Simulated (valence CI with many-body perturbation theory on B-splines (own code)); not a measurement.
**Sensitivity of CI+MBPT for Hs¹⁰³⁺**

Computed by relativistic CI+MBPT: three valence electrons over a frozen Dirac-Fock core [He], a basis of 6 s, 6 p, 5 d, 3 f, 1 g functions for each j, with the one-electron correlation potential Σ1 (screened to all orders), the two-electron term Σ2, the three-electron term Σ3, Breit, model QED; selected single and double excitations, second order for the rest, scaled by the run's own slope (own B-spline code, finite nucleus).

No measured spectrum was set against this ion. As an estimate, large intervals hold to a few tenths of a per cent, small ones and those within an open d or f shell to about a per cent.

The reference run has the lowest level (2s^2 2p1/2) J=1/2 and an ionisation energy of 48095.3 eV. Its largest variational space holds 3090 state functions.

Levels are named by their leading jj configuration (3d3/2^4 stands for four electrons in 3d with j = 3/2), which in mixed levels can hold well under half, so a name can repeat and another be missing. Letters in brackets count levels of one name in rising energy.

Changed runs:
A. factor on the speed of light 1 → 10; QED terms on → off; Davidson tolerance 2e-05 → 0.001
B. natural orbitals for correlation on → off
C. scale of Σ2 1 → 0; logarithmic knot step 0.27 → 0.2
D. start configuration 2s2 2p1 → 2s3 (bad on purpose)

Excitation energies of the reference run in eV, and shifts in cm⁻¹:

```
                     Level  Reference           A       B      C
        (2s 2p1/2^2) J=1/2        515    -2454529   +3132  +4659
        (2s^2 2p3/2) J=3/2       9344   -74916369  -11889   +747
(2s 2p1/2 2p3/2) J=3/2 [a]       9688   -76233753  -14746  +2015
    (2s 2p1/2 2p3/2) J=5/2       9725   -76316024  -15004  +2771
(2s 2p1/2 2p3/2) J=3/2 [b]       9867   -76438678  -10393  +4096
    (2s 2p1/2 2p3/2) J=1/2       9872   -75949408  -11505  +4842
     (2p1/2^2 2p3/2) J=3/2      10385               -6279  +8806
        (2s 2p3/2^2) J=5/2      19061  -150511585  -22517  +2117
        (2s 2p3/2^2) J=1/2      19254  -151138360  -16478  +2572
        (2s 2p3/2^2) J=3/2      19257  -151108359  -17365  +4331
     (2p1/2 2p3/2^2) J=3/2      19633  -152354608  -20664  +5924
     (2p1/2 2p3/2^2) J=5/2      19646  -152338365  -18869  +5542
    Ionisation energy (eV)    48095.3    -10582.9    -2.8  +0.14
```

A blank means that the level has no clear partner in that run.

Run D: It gave no result: a shell was given more electrons than it holds. The program said: "a valence shell holds more than 4l+2 electrons".

Cost: 4 of the runs behind this took 3.4 to 6 s of wall time each, on one thread of Arm Neoverse V2. The hosts were shared, so the times are rough.
